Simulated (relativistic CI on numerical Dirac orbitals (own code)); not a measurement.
## Md LXXXIX: q coefficients and field-shift factors

Calculated at this level of theory: Dirac-Coulomb-Breit CI, orbitals from a KLI potential per configuration, derivatives by finite differences, unscaled Slater integrals, QED left out (own radial code, finite nucleus).

Configuration list (outside the closed core [Ne]): 3s²3p, 3s²3d, 3s3p², 3p³, 3s3p3d, 3p3d², 3s3d², 3p²3d. Levels of other configurations are missing.

With x = (α/α₀)² − 1 an excitation energy changes as ω = ω₀ + qx; K = 2q/ω₀ is the relative enhancement. Terms are leading LS components, so labels can repeat. The field-shift factor is F = δν/δ⟨r²⟩ for the transition from the lowest level.

Lowest level 3s²3p ²P°1/2.

```tsv
Level	ω₀ (cm⁻¹)	q (cm⁻¹)	K	F (GHz/fm²)
3s3p² ⁴P1/2	2422192	978500	0.808	-101000
3s²3p ²P°3/2	13814604	2.125e+07	3.08	-19300
3s3p² ⁴P3/2	15828144	2.211e+07	2.79	-116000
3s3p² ²D5/2	16061712	2.214e+07	2.76	-118000
3s²3d ²D3/2	16203567	2.186e+07	2.7	-78400
3s3p² ²P1/2	16434574	2.219e+07	2.7	-119000
3s²3d ²D3/2	16777370	2.187e+07	2.61	-62200
3s3p3d ⁴F°3/2	18353550	2.235e+07	2.44	-123000
3s3p3d ²F°5/2	18599541	2.236e+07	2.4	-119000
3p³ ²P°3/2	18672251	2.282e+07	2.44	-177000
3s3p3d ⁴D°1/2	18959636	2.249e+07	2.37	-119000
3s3p3d ²P°3/2	19165299	2.281e+07	2.38	-155000
3s²3d ²D5/2	19298405	2.444e+07	2.53	-19200
```

At this charge energies of transitions that change n are usually good to better than 1 %, and those within a shell (Δn = 0) to a few per cent.
